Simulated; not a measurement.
Reactions of `[AlH2][SiH2][SiH2]Cl`.

Computed with an electronic-structure code on PBE0-D4/def2-TZVP structures; ΔE is electronic, products minus reactants. CCSD(T)/CBS adds triple-zeta CCSD(T) − MP2 to the extrapolated MP2 energy (def2 sets, frozen cores). This one scheme is used for every species. DFT in def2-TZVPP. For Ga outer-core shells are correlated without core-valence functions, which leaves a few kJ/mol of doubt a bond. Scalar relativity is left out up to krypton. Each species was taken in one conformer, which may not be the lowest. Close contacts that the SMILES don't draw, and that count in the energies: Cl···Al 2.53 Å in `[AlH2][SiH2][SiH2]Cl`; Al···F 1.96 Å in `[F][AlH][SiH2][SiH2][AlH2]`; Al···F 2.14 Å in `FC[BH][AlH2]`; Cl···Al 2.57 Å in `O[Si](F)([AlH2])CCl`.

```json
{"reaction": "`[AlH2][SiH2][SiH2]Cl` + `B[C](=C)[AlH][F]` → `[F][AlH][SiH2][SiH2][AlH2]` + `BC(=C)Cl`", "PBE0-D4 (kJ/mol)": "91", "ωB97X-V (kJ/mol)": "99"}
{"reaction": "`[AlH2][SiH2][SiH2]Cl` + `[GaH3]` → `[AlH2][SiH2][SiH2][GaH2]` + HCl", "PBE0-D4 (kJ/mol)": "77", "ωB97X-V (kJ/mol)": "89"}
{"reaction": "`[AlH2][SiH2][SiH2]Cl` + `NBCF` → `N[SiH2][SiH2]Cl` + `FC[BH][AlH2]`", "PBE0-D4 (kJ/mol)": "173", "ωB97X-V (kJ/mol)": "155"}
{"reaction": "`[AlH2][SiH2][SiH2]Cl` + `CBC(O)(F)F` → `CB[SiH2][SiH2][AlH2]` + `OC(F)(F)Cl`", "PBE0-D4 (kJ/mol)": "171", "ωB97X-V (kJ/mol)": "178"}
{"reaction": "`[AlH2][SiH2][SiH2]Cl` + `NCC=C=O` → `[NH2][AlH][SiH2][SiH2]Cl` + `CC=C=O`", "PBE0-D4 (kJ/mol)": "-156", "ωB97X-V (kJ/mol)": "-160"}
{"reaction": "`[AlH2][SiH2][SiH2]Cl` + `[NH2][AlH2]` → `[AlH2][NH][AlH2]` + `[SiH3][SiH2]Cl`", "PBE0-D4 (kJ/mol)": "-45", "ωB97X-V (kJ/mol)": "-62"}
{"reaction": "`[AlH2][SiH2][SiH2]Cl` + `[CH3][Zn][NH2]` → `N[SiH2][AlH2]` + `[CH3][Zn][SiH2]Cl`", "PBE0-D4 (kJ/mol)": "4", "ωB97X-V (kJ/mol)": "-2"}
{"reaction": "`[AlH2][SiH2][SiH2]Cl` + `O[Si](F)(F)CCl` → `O[Si](F)([AlH2])CCl` + `F[SiH2][SiH2]Cl`", "PBE0-D4 (kJ/mol)": "75", "ωB97X-V (kJ/mol)": "67"}
{"reaction": "`[AlH2][SiH2][SiH2]Cl` + `N[SiH2]CF` → `FC[SiH2][NH][AlH2]` + `[SiH3][SiH2]Cl`", "PBE0-D4 (kJ/mol)": "-74", "ωB97X-V (kJ/mol)": "-95"}
{"reaction": "`[AlH2][SiH2][SiH2]Cl` + H₂ → `[AlH2][SiH3]` + `[SiH3]Cl`", "PBE0-D4 (kJ/mol)": "27", "ωB97X-V (kJ/mol)": "11"}
```

(1) Give the CCSD(T)/CBS values in the same order. (An estimate is asked.)

Largest T1 diagnostic: 0.015, for `CC=C=O`.

## Answers

(1) The calculation gave: 102, 80, 157, 182, -166, -63, 2, 72, -97, 15 kJ/mol.

Wall-clock times of runs on species here (2 to 15 atoms): PBE0-D4/def2-TZVPP single point (30 runs), 0.05 to 6 s each on 2 to 4 threads; wB97X-V/def2-TZVPP single point (30 runs), 0.15 to 14 s each on 2 to 4 threads; PBE0-D4/def2-TZVP relaxation (30 runs), 0.15 s to 3.2 min each on 2 to 4 threads; CCSD(T)/def2-TZVPP single point (28 runs), 0.1 s to 20 min each on 2 to 4 threads, plus one NVIDIA H100 GPU for one of the runs; PBE0-D4/def2-TZVP vibrational analysis (26 runs), 0.15 s to 5.3 min each on 2 to 4 threads. They ran on various AMD EPYC, Arm Neoverse and Intel Xeon processors (where recorded). Some hosts and some GPUs were shared with other jobs. The program was a development build.
